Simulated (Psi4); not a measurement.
CH3Se, charge -1, singlet, at a GFN2-xTB geometry (a state made from the parent by changing its charge) (a gas-phase anion, which may not be bound at this level), with bond 5-1 at 1.6 times its length; B3LYP/cc-pVDZ in Psi4 1.11.

Here is a job for Psi4.
```
memory 2 GB

molecule mol {
-1 1
C    -1.512296    0.017959   -0.021218
Se    0.431305   -0.005122    0.006051
H    -1.859641   -0.610340   -0.838325
H    -1.849433    1.041660   -0.167659
H    -2.103027   -0.594666    1.496803
}

set {
  basis cc-pvdz
  reference rks
  e_convergence 1e-4
}

energy('b3lyp')
print_variables()
```

Task: Write the output that Psi4 gives for this input, abridged.

Result: 
```
   => Loading Basis Set <=

    Name: CC-PVDZ
    Role: ORBITAL
    Keyword: BASIS

         ---------------------------------------------------------
                                   SCF
               by Justin Turney, Rob Parrish, Andy Simmonett
                          and Daniel G. A. Smith
                              RKS Reference
         ---------------------------------------------------------

  ==> Geometry <==

    Molecular point group: c1
    Full point group: C1

    Geometry (in Angstrom), charge = -1, multiplicity = 1:

       Center              X                  Y                   Z               Mass
    ------------   -----------------  -----------------  -----------------  -----------------
         C           -1.622505215287     0.021734527955    -0.028839851396    12.000000000000
         SE           0.321095784713    -0.001346472045    -0.001570851396    79.916521800000
         H           -1.969850215287    -0.606564472045    -0.845946851396     1.007825032230
         H           -1.959642215287     1.045435527955    -0.175280851396     1.007825032230
         H           -2.213236215287    -0.590890472045     1.489181148604     1.007825032230

  Running in c1 symmetry.

  Rotational constants: A =      3.50088  B =      0.31125  C =      0.30225 [cm^-1]
  Rotational constants: A = 104953.86425  B =   9330.94817  C =   9061.36179 [MHz]
  Nuclear repulsion =   84.247881913957372

  Charge       = -1
  Multiplicity = 1
  Electrons    = 44
  Nalpha       = 22
  Nbeta        = 22

  ==> Algorithm <==

  SCF Algorithm Type is DF.
  DIIS enabled.
  MOM disabled.
  Fractional occupation disabled.
  Guess Type is SAD.
  Energy threshold   = 1.00e-04
  Density threshold  = 1.00e-06
  Integral threshold = 1.00e-12

  ==> Primary Basis <==

  Basis Set: CC-PVDZ
    Blend: CC-PVDZ
    Number of shells: 26
    Number of basis functions: 56
    Number of Cartesian functions: 59
    Spherical Harmonics?: true
    Max angular momentum: 2

  ==> DFT Potential <==

   => LibXC <=

    Version 7.1.2
    S. Lehtola, C. Steigemann, M. J. T. Oliveira, and M. A. L. Marques,  SoftwareX 7, 1–5 (2018) (10.1016/j.softx.2017.11.002)

   => Composite Functional: B3LYP <=

    B3LYP Hyb-GGA Exchange-Correlation Functional

    P. J. Stephens, F. J. Devlin, C. F. Chabalowski, and M. J. Frisch,  J. Phys. Chem. 98, 11623 (1994) (10.1021/j100096a001)

    Deriv               =              1
    GGA                 =           TRUE
    Meta                =          FALSE

    Exchange Hybrid     =           TRUE
    MP2 Hybrid          =          FALSE

   => Exchange Functionals <=

    0.0800   Slater exchange
    0.7200         Becke 88

   => Exact (HF) Exchange <=

    0.2000               HF

   => Correlation Functionals <=

    0.1900   Vosko, Wilk & Nusair (VWN5_RPA)
    0.8100   Lee, Yang & Parr

   => LibXC Density Thresholds  <==

    XC_HYB_GGA_XC_B3LYP:  1.00E-15

   => Molecular Quadrature <=

    Radial Scheme          =       TREUTLER
    Pruning Scheme         =           NONE
    Nuclear Scheme         =       TREUTLER

    Blocking Scheme        =         OCTREE
    BS radius alpha        =              1
    Pruning alpha          =              1
    Radial Points          =             75
    Spherical Points       =            302
    Total Points           =         107670
    Total Blocks           =            882
    Max Points             =            256
    Max Functions          =             56
    Weights Tolerance      =       1.00E-15

   => Loading Basis Set <=

    Name: (CC-PVDZ AUX)
    Role: JKFIT
    Keyword: DF_BASIS_SCF

  ==> Integral Setup <==

  SCF_SUBTYPE=INCORE selected. In-core MEM_DF algorithm will be used.
  Using in-core AOs.

  ==> MemDFJK: Density-Fitted J/K Matrices <==

    J tasked:                   Yes
    K tasked:                   Yes
    wK tasked:                   No
    Algorithm:                 Core
    Schwarz Cutoff:           1E-12
    Mask sparsity (%):       0.0000
    Fitting Condition:        1E-10

   => Auxiliary Basis Set <=

  Basis Set: (CC-PVDZ AUX)
    Blend: CC-PVDZ-JKFIT
    Number of shells: 98
    Number of basis functions: 310
    Number of Cartesian functions: 365
    Spherical Harmonics?: true
    Max angular momentum: 3

  Minimum eigenvalue in the overlap matrix is 1.7344617945E-02.
  Reciprocal condition number of the overlap matrix is 4.0738425822E-03.
    Using symmetric orthogonalization.

  ==> Pre-Iterations <==

  SCF Guess: Superposition of Atomic Densities via on-the-fly atomic UHF (no occupation information).

   -------------------------
    Irrep   Nso     Nmo
   -------------------------
     A         56      56
   -------------------------
    Total      56      56
   -------------------------

  ==> Iterations <==

                           Total Energy        Delta E     RMS |[F,P]|

   @DF-RKS iter SAD: -2438.36247802515845   -2.43836e+03   0.00000e+00
   @DF-RKS iter   1: -2440.63580693363474   -2.27333e+00   1.92926e-02 DIIS/ADIIS
   @DF-RKS iter   2: -2440.39552094462260    2.40286e-01   2.10130e-02 DIIS/ADIIS
   @DF-RKS iter   3: -2441.24912264102659   -8.53602e-01   3.76229e-03 DIIS/ADIIS
   @DF-RKS iter   4: -2441.26512755428121   -1.60049e-02   3.23390e-03 DIIS/ADIIS
   @DF-RKS iter   5: -2441.28478501771224   -1.96575e-02   7.72450e-04 DIIS/ADIIS
   @DF-RKS iter   6: -2441.28616376678883   -1.37875e-03   1.34947e-04 DIIS/ADIIS
   @DF-RKS iter   7: -2441.28622073852193   -5.69717e-05   3.61565e-05 DIIS
   @DF-RKS iter   8: -2441.28622392343368   -3.18491e-06   7.13163e-06 DIIS
   @DF-RKS iter   9: -2441.28622404842326   -1.24990e-07   1.92533e-06 DIIS
   @DF-RKS iter  10: -2441.28622406011937   -1.16961e-08   1.82802e-07 DIIS
  Energy and wave function converged.

  ==> Post-Iterations <==

   Electrons on quadrature grid:
      Ntotal   =   43.9999973095 ; deviation = -2.691e-06

    Orbital Energies [Eh]
    ---------------------

    Doubly Occupied:

[...]
      22A      0.036298

    Virtual:

[...]
      56A      2.636664

    Final Occupation by Irrep:
              A
    DOCC [    22 ]
    NA   [    22 ]
    NB   [    22 ]

  @DF-RKS Final Energy: -2441.28622406011937

   => Energetics <=

    Nuclear Repulsion Energy =             84.2478819139573716
    One-Electron Energy =               -3575.3798593231558698
    Two-Electron Energy =                1125.3111976148861686
    DFT Exchange-Correlation Energy =     -75.4654442658071787
    Empirical Dispersion Energy =           0.0000000000000000
    VV10 Nonlocal Energy =                  0.0000000000000000
    Total Energy =                      -2441.2862240601193662

Computation Completed

Properties will be evaluated at   0.000000,   0.000000,   0.000000 [a0]

Properties computed using the SCF density matrix

 Multipole Moments:

 ------------------------------------------------------------------------------------
     Multipole            Electronic (a.u.)      Nuclear  (a.u.)        Total (a.u.)
 ------------------------------------------------------------------------------------

 L = 1.  Multiply by 2.5417464519 to convert [e a0] to [Debye]
 Dipole X            :          9.7837294           -9.3739926            0.4097368
 Dipole Y            :          0.3799417           -0.1273530            0.2525888
 Dipole Z            :         -1.0847973            0.4563790           -0.6284183
 Magnitude           :                                                    0.7915775

 ------------------------------------------------------------------------------------

  Variable Map:
  ----------------------------------------------------------------------------
[...]
  Array Variable Map:
  ----------------------------------------------------------------------------
[...]
[...]
```
